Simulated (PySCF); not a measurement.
Intended: H₃Cl₂OSiTi (SMILES [SiH3][O][Ti]([Cl])[Cl]), doublet, geometry from GFN2-xTB (such geometries of metal compounds can be far from the true shape) (the multiplicity is a formal guess), PBE/3-21G (PySCF).

Here is a job for PySCF.
```python
from pyscf import gto, scf, dft

mol = gto.M(
    atom='''
Ti
Cl 1 2.115543
Cl 1 2.115959 2 114.616012
O  1 1.704829 2 122.558301 3 179.707781
Si 4 1.624129 2 143.856241 1 177.986582
H  5 1.468656 4 1.871676 2 176.196221
H  5 1.470566 6 111.961670 4 116.665430
H  5 1.471365 6 111.996676 7 126.930265
''',
    basis='3-21g',
    spin=1,
    verbose=5,
)

mf = dft.UKS(mol)
mf.xc = 'pbe'
mf.kernel()
mf.analyze()
```

It wrote (shortened):

```
spin_pop of  3 O 2pz      -0.00591
spin_pop of  3 O 3px      -0.00003
spin_pop of  3 O 3py      -0.00009
spin_pop of  3 O 3pz      -0.00009
spin_pop of  4 Si 1s       -0.00000
spin_pop of  4 Si 2s       -0.00000
spin_pop of  4 Si 3s       -0.01454
spin_pop of  4 Si 4s       -0.00037
spin_pop of  4 Si 2px      -0.00001
spin_pop of  4 Si 2py       0.00000
spin_pop of  4 Si 2pz       0.00000
spin_pop of  4 Si 3px      -0.04957
spin_pop of  4 Si 3py       0.00060
spin_pop of  4 Si 3pz       0.00694
spin_pop of  4 Si 4px      -0.00010
spin_pop of  4 Si 4py       0.00004
spin_pop of  4 Si 4pz       0.00010
spin_pop of  5 H 1s        0.00089
spin_pop of  5 H 2s        0.00012
spin_pop of  6 H 1s       -0.00659
spin_pop of  6 H 2s       -0.00000
spin_pop of  7 H 1s       -0.00119
spin_pop of  7 H 2s        0.00002
 ** Mulliken Spin Density (per atom)  **
spin density of  0 Ti =      1.12218
spin density of  1 Cl =     -0.01781
spin density of  2 Cl =     -0.02362
spin density of  3 O =     -0.01709
spin density of  4 Si =     -0.05690
spin density of  5 H =      0.00100
spin density of  6 H =     -0.00659
spin density of  7 H =     -0.00118
 ** Mulliken pop alpha/beta on meta-lowdin orthogonal AOs **
 ** Mulliken pop       alpha | beta **
In total            41.00000 | 40.00000
 ** Mulliken atomic charges   ( Nelec_alpha | Nelec_beta ) **
charge of  0Ti =      1.06244  (    11.02987      9.90769 )
charge of  1Cl =     -0.38553  (     8.68386      8.70167 )
charge of  2Cl =     -0.38706  (     8.68172      8.70534 )
charge of  3O =     -0.82832  (     4.40561      4.42271 )
charge of  4Si =      0.24748  (     6.84781      6.90471 )
charge of  5H =      0.34835  (     0.32632      0.32532 )
charge of  6H =     -0.02619  (     0.50980      0.51639 )
charge of  7H =     -0.03117  (     0.51499      0.51617 )
Dipole moment(X, Y, Z, Debye): -2.58829, -0.21987, -0.62632
```

Question: Find the mistake and give the fix.

Answer: The angle in row 6 of the Z-matrix is in radians. The run doesn't converge: `SCF not converged.`. Mend: give it in degrees.
```diff
 Si 4 1.624129 2 143.856241 1 177.986582
-H  5 1.468656 4 1.871676 2 176.196221
+H  5 1.468656 4 107.239135 2 176.196221
 H  5 1.470566 6 111.961670 4 116.665430
```
The mended run converges to -2125.21259 Eh.
